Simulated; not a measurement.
All-electron atom: Al5+ in [He] 2s2 2p3.75 3s0.25 (fractional occupations, a model configuration). Method: non-relativistic Kohn-Sham, TPSS, spin-polarised, spherical densities, point nucleus; open shells are filled with parallel spins first; meta-GGA in the generalised Kohn-Sham scheme; computed with a radial shooting solver on a logarithmic mesh with Libxc functionals.

Normalised radial functions P(r) = r R(r), r in bohr:

```
   r/bohr * 1s up, o 1s down, + 2s down (the largest magnitude, 2.6, reaches the edge; | marks zero, & curves that meet)
 0.009744                             | +     &
   0.0109                             | +      &
  0.01219                             |  +      &
  0.01374                             |  +       &
  0.01537                             |  +        &
  0.01733                             |   +        &
  0.01939                             |   +         &
  0.02186                             |   +           &
  0.02445                             |    +           &
  0.02757                             |    +            &
  0.03083                             |    +             *o
  0.03449                             |     +              &
  0.03889                             |     +               &
  0.04349                             |     +                &
  0.04904                             |     +                  &
  0.05485                             |      +                 *o
  0.06185                             |      +                  &
  0.06917                             |      +                   &
  0.07799                             |     +                    &
  0.08724                             |     +                    &
  0.09758                             |    +                    &
     0.11                             |    +                   &
   0.1231                             |   +                   &
   0.1387                             | +                   &
   0.1552                             |+                  &
    0.175                            +|                 &
   0.1957                          +  |              &
   0.2207                        +    |            &
   0.2468                      +      |         &
   0.2761                    +        |       &
   0.3113                  +          |     &
   0.3482                 +           |   &
   0.3925                +            |  &
   0.4391               +             | &
    0.495               +             |&
   0.5537               +             |&
   0.6243                +            &
   0.6983                 +           &
    0.781                   +         &
   0.8806                     +       &
    0.985                       +     &
    1.111                        +    &
    1.242                          +  &
    1.401                           + &
    1.567                            +&
    1.766                            +&
    1.976                             &
     2.21                             &
    2.491                             &
    2.787                             &
    3.142                             &
    3.514                             &
    3.963                             &
    4.432                             &
    4.997                             &
    5.589                             &
```

1s up: eigenvalue -1651.6 eV, 0 radial nodes, <r> = 0.120 bohr, 90 % of the charge inside 0.215 bohr. 1s down: eigenvalue -1647.3 eV, 0 radial nodes, <r> = 0.120 bohr, 90 % of the charge inside 0.214 bohr. 2s down: eigenvalue -212.86 eV, 1 radial node at r = 0.164 bohr, <r> = 0.586 bohr, 90 % of the charge inside 0.913 bohr.

Run time: the run behind this took 0.16 s of wall time on one thread (processor not recorded).
